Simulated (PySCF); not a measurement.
C₅H₉NSi.
SMILES: `C1[C@@H](C#C)CN[SiH2]1`

Level: wB97X-D/def2-SVPD in PySCF, non-relativistic, on one gas-phase PBE0-D3(BJ)/def2-SVP geometry that isn't relaxed in the solvent. The solvent is an IEF-PCM continuum (cavity from Bondi-type radii × 1.2), and excitations are vertical TDDFT with non-equilibrium linear response and a frozen core. Only the electrostatic response of the medium enters.

Gas-phase singlets (H = HOMO, L = LUMO):

```csv
state,E (eV),λ (nm),f,leading configuration
S1,6.128,202,0.006,H→L 69%
S2,6.543,189,0.004,H→L+1 51%
S3,6.564,189,0.001,H-1→L+3 22%
S4,6.799,182,0.004,H-1→L+4 18%
S5,6.810,182,0.003,H-2→L+4 25%
```

**Question.** Give the list for chloroform (ε = 4.711), n² = 2.09.

**Answer.** 
```json
{"state": "S1", "E (eV)": "6.161", "λ (nm)": "201", "f": "0.008", "leading configuration": "H→L+1 86%", "change by rank (eV)": "+0.033"}
{"state": "S2", "E (eV)": "6.533", "λ (nm)": "190", "f": "0.007", "leading configuration": "H→L 76%", "change by rank (eV)": "-0.010"}
{"state": "S3", "E (eV)": "6.618", "λ (nm)": "187", "f": "0.000", "leading configuration": "H-1→L+3 34%", "change by rank (eV)": "+0.054"}
{"state": "S4", "E (eV)": "6.841", "λ (nm)": "181", "f": "0.006", "leading configuration": "H-2→L+3 22%", "change by rank (eV)": "+0.042"}
{"state": "S5", "E (eV)": "6.850", "λ (nm)": "181", "f": "0.004", "leading configuration": "H-2→L+4 25%", "change by rank (eV)": "+0.040"}
```

**Question.** How do the frontier levels move from gas to chloroform?

**Answer.** 
```json
{"orbital": "LUMO+2", "gas (eV)": "2.74", "solvent (eV)": "2.76", "change (eV)": "+0.02"}
{"orbital": "LUMO+1", "gas (eV)": "2.11", "solvent (eV)": "2.22", "change (eV)": "+0.11"}
{"orbital": "LUMO", "gas (eV)": "2.10", "solvent (eV)": "2.17", "change (eV)": "+0.07"}
{"orbital": "HOMO", "gas (eV)": "-8.66", "solvent (eV)": "-8.57", "change (eV)": "+0.09"}
{"orbital": "HOMO-1", "gas (eV)": "-9.52", "solvent (eV)": "-9.59", "change (eV)": "-0.07"}
{"orbital": "HOMO-2", "gas (eV)": "-9.65", "solvent (eV)": "-9.74", "change (eV)": "-0.09"}
{"orbital": "HOMO-3", "gas (eV)": "-10.96", "solvent (eV)": "-10.89", "change (eV)": "+0.07"}
```

The HOMO–LUMO gap goes from 10.76 to 10.74 eV. Rows go by rank; for LUMO and LUMO+1 the atom shares or the degeneracy differ between the runs, so the row needn't follow one orbital.

Time and hardware: of two timed runs behind this (TDDFT wB97X-D/def2-SVPD; inputs of 16 atoms), the shorter took 74 s of wall time and the longer 7.8 min, on one thread of Arm Neoverse N1. The hosts were shared with other jobs.
